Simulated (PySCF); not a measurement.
A series of derivatives of CCC=CCO[SiH3]

Parent skeleton `[CH3:1][CH2:2][CH:3]=[CH:4][CH2:5][O:6][SiH3:7]`; one hydrogen on atom 7 is replaced by X. Hydrogens on one atom are averaged.

Equivalent nuclei averaged, no solvent model, relativity neglected, a single conformation. Coordinates at the GFN2-xTB level; GIAO PBE0/pcSseg-1 shieldings; PySCF 2.14.0 with density-fitted response routines.

Chemical shifts δ = σref − σ; ¹³C (σ = 186.93 ppm) and ²⁹Si (σ = 349.16 ppm) and ¹H (σ = 31.72 ppm) against TMS; ¹⁷O (σ = 336.08 ppm) vs H2O, all at this level.

Parent (X = H): C1 17.2, C2 32.0, C3 142.4, C4 137.1, C5 70.9, O6 17.6, Si7 -39.1, H(C1) 1.10, H(C2) 2.10 ppm. Effects are Δδ = δ(X) − δ(H), positive for deshielding.

(1) Give Δδ (ppm) for X = PH2, F, ethynyl, Cl, CN, SH, propynyl, OH, NH2.

(2) Which position responds most, and to which substituents?

## Answers

(1) 
```
       X               SMILES    C1    C2    C3    C4    C5     O6    Si7  H(C1)  H(C2)
     PH2     CC/C=C/CO[SiH2]P  -5.3  -3.5  +0.7  -4.1  +0.6  +12.2  +23.6  +0.05  +0.11
       F     CC/C=C/CO[SiH2]F  -0.4  +0.1  +3.1  -2.0  -5.2  +32.2  +12.4  -0.04  +0.13
 ethynyl   C#C[SiH2]OC/C=C/CC  +0.0  +0.1  +0.7  -0.1  -1.8  +16.8  -13.7  +0.00  +0.03
      Cl    CC/C=C/CO[SiH2]Cl  -0.4  -0.1  +3.9  -2.3  -3.4  +29.9  +19.1  -0.04  +0.12
      CN   CC/C=C/CO[SiH2]C#N  +0.3  +0.1  -2.8  -5.2  -3.2   +4.4  -18.9  +0.02  +0.12
      SH     CC/C=C\CO[SiH2]S  -0.6  -6.2  -2.4  -0.8  -6.8   +7.4  +21.4  +0.01  -0.02
propynyl  CC#C[SiH2]OC/C=C/CC  +0.1  +0.0  +0.1  +0.4  -1.8  +17.8  -13.9  -0.01  +0.02
      OH     CC/C=C\CO[SiH2]O  -1.5  -5.6  -4.5  +2.8  -9.6  +18.2   +9.4  -0.10  -0.20
     NH2     CC/C=C\CO[SiH2]N  +0.0  -6.0  -2.4  +3.0  -9.5  +22.4   +5.3  -0.17  +0.02
```

(2) Si7: from -18.9 ppm with CN to +23.6 ppm with PH2.

Experimental scales use liquid or dissolved standards, which lie at an offset from isolated H2O (liquid H2O: subtract about 36 ppm).

Time and hardware: 10 timed runs behind this (PBE0/pcSseg-1 NMR shielding; inputs of 19 to 24 atoms) took 83 s to 3.2 min of wall time each (median 1.8 min), on one thread of Intel Xeon at 2.5 GHz. The hosts were shared with other jobs.
